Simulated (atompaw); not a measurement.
Pseudopotential generation for Al: PAW (atompaw), PBE, non-relativistic.

Input for atompaw 4.2.0.5:

```
Al 13
GGA-PBE loggrid 1500 logderivrange -3 5 201
3 3 0 0 0 0
3 1 1
0 0 0
c
c
v
c
v
2
3.00 2.65 2.85 2.90
y
-0.2
n
y
2.95
n
y
0.15
y
2.25
n
custom polynom2 7 10 vanderbiltortho sinc
bessel
2.25
2.25
3.00
3.00
3.00
3.00
PWSCFOUT
UPFDX 0.0125d0 UPFXMIN -7.d0 UPFZMESH 13.d0
END
```

Command:

```bash
atompaw < Al.input > Al.log
```

The program printed (summary file):

```
Completed calculations for Al (AE)

 Exchange-correlation type: GGA, Perdew-Burke-Ernzerhof

 Radial integration grid is logarithmic
 r0 =   6.0512684E-04 h =   7.8666489E-03   n =      1500 rmax =   8.0000000E+01

 Non-relativistic calculation

 AEatom converged in  31 iterations
   nz     =  13.00
   delta  =       2.023574805198E-17

 All Electron Orbital energies:
  n  l      occupancy      energy
  1  0      2.0000000E+00 -1.1081251E+02
  2  0      2.0000000E+00 -7.9170327E+00
  3  0      2.0000000E+00 -5.6816727E-01
  2  1      6.0000000E+00 -5.1216088E+00
  3  1      1.0000000E+00 -1.9990949E-01

 Total energy
   Total                    :     -484.44992812403916

 ---
 Completed calculations for Al (SC)

 Exchange-correlation type: GGA, Perdew-Burke-Ernzerhof

 Radial integration grid is logarithmic
 r0 =   6.0512684E-04 h =   7.8666489E-03   n =      1500 rmax =   8.0000000E+01

 Non-relativistic calculation

 SCatom converged in   1 iterations
   nz     =  13.00
   delta  =       3.147241187972E-19

 Valence Electron Orbital energies:
  n  l      occupancy      energy
   3  0      2.0000000E+00 -5.6816727E-01
   3  1      1.0000000E+00 -1.9990949E-01

 Total energy
   Total                    :     -484.44992812403581
   Valence                  :      -39.13920663959625

 PAW parameters:
       lmax =            2
         rc =    3.0084966322953735
        irc =         1083
   rc_shape =    2.6526181539436871
    rc_vloc =    2.8697671141280092
    rc_core =    2.9152846669544958
   Vloc: truncated form - Vps(r)=A.sin(qr)/r for r<rc
   Projector type: improved polynomial pseudization + Vanderbilt ortho.
   Sinc^2 compensation charge shape zeroed at   2.6526E+00

 Number of basis functions     6
 No.   n  nodes  l      Energy         Cp coeff         Occ
  1    3    2    0   -0.5681673E+00 -0.2485039E+03  0.2000000E+01
  2  999    3    0   -0.2000000E+00 -0.7464524E+01  0.0000000E+00
  3    3    1    1   -0.1999095E+00  0.1867926E+02  0.1000000E+01
  4  999    2    1    0.2950000E+01 -0.9120302E+00  0.0000000E+00
  5  999    0    2    0.1500000E+00 -0.3532841E+01  0.0000000E+00
  6  999    1    2    0.2250000E+01 -0.1699311E+01  0.0000000E+00

 Eigenvalues of overlap operator (in the basis of projectors):
    1        6.91167367E-02
    2        1.26882193E+00
    3        1.44243882E+00
    4        1.79358519E+02
    5        2.03161552E+02
    6        2.12573252E+03

 Orbital leakage outside PAW augmentation regions
   orb  is_core?  %out_of_sphere
   1 0    T           0.00
   2 0    T           0.00
   3 0    F          27.90
   2 1    T           0.00
   3 1    F          54.77

 Summary of PAW energies
   Total valence energy     :    -39.13920661679735
   Smooth energy            :      2.11997244812357
   One center               :    -41.25917906492092
   Smooth kinetic           :      1.11355562737135
   Vloc energy              :      0.68511842461171
   Smooth exch-corr         :     -1.23233730785850
   One-center xc            :    -35.54610388054942
```

The run took about 0.42 s on one core of a shared server CPU.
